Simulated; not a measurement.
ClFSi, SMILES `F[Si]Cl` (charge 0, multiplicity 1).

Z-matrix (Å, degrees):
```
Si
F 1 1.6030
Cl 1 2.0796 2 100.63
```
Charge 0, multiplicity 1.

Frozen-core energies in 6-31g from the program at a geometry from PBE0-D3(BJ)/def2-TZVP; the HF reference has <S^2> = 0.00 and the T1 diagnostic is 0.016.

```tsv
level	energy (Ha)
HF	-847.82039
MP2	-848.02755
CCSD	-848.03897
CCSD(T)	-848.04357
```

Problem. Estimate the energies of CCSDT, CCSDT(Q) and CCSDTQ, and give each level's difference from CCSDTQ.

Solution. 
| level | energy (Ha) | difference from CCSDTQ (mHa) |
|---|---|---|
| MP2 | -848.02755 | 16.94 |
| CCSD | -848.03897 | 5.52 |
| CCSD(T) | -848.04357 | 0.91 |
| CCSDT | -848.04394 | 0.54 |
| CCSDT(Q) | -848.04455 | -0.07 |
| CCSDTQ | -848.04449 | 0.00 |
